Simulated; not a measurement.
Reactions of C$_{2}$H$_{7}$BOSe (`B[Se]C(C)O`).

Program: an electronic-structure code. Geometries: PBE0-D4/def2-TZVP. ΔE: electronic, gas phase. CBS: MP2 limit from def2 TZ/QZ plus the TZ coupled-cluster correction, frozen cores. This one scheme is used for every species. def2 core potentials past Kr. For As, Se, Sn, Te outer-core shells are correlated without core-valence functions, which leaves a few kJ/mol of doubt a bond. Scalar relativity is left out up to krypton. One conformer a species, not always the lowest. Close contacts that the SMILES don't draw, and that count in the energies: S···B 2.15 Å in `BCC(F)S`.

(1) Order these by ΔE at CCSD(T)/CBS, lowest first. (Best estimate.)
A. `B[Se]C(C)O` + H₂Te → `B[TeH]` + `CC(O)[SeH]`
B. `B[Se]C(C)O` + `N[AsH2]` → `B[AsH]N` + `CC(O)[SeH]`
C. `B[Se]C(C)O` + `[OH][SnH3]` → `[BH2][SnH2][OH]` + `CC(O)[SeH]`
D. `B[Se]C(C)O` + `C=C` → `B[Se]C=C` + `CCO`
E. `B[Se]C(C)O` + `CC(F)S` → `BCC(F)S` + `CC(O)[SeH]`
F. `B[Se]C(C)O` + `F[SiH3]` → `B[Se][SiH2]F` + `CCO`

Largest T1 diagnostic: 0.015, for `B[TeH]`.

Answers

(1) F (-84.1 kJ/mol), D (+7.7 kJ/mol), A (+31.6 kJ/mol), B (+92.9 kJ/mol), E (+106.5 kJ/mol), C (+122.4 kJ/mol).

Wall times of runs on species here (3 to 12 atoms): PBE0-D4/def2-TZVP relaxation (15 runs), 1.4 s to 4 min each; PBE0-D4/def2-TZVP vibrational analysis (11 runs), 1.5 s to 4.3 min each. They ran on 2 to 4 threads of various AMD EPYC, Arm Neoverse and Intel Xeon processors (where recorded). Some hosts were shared, so the times are rough. The program was a development build.
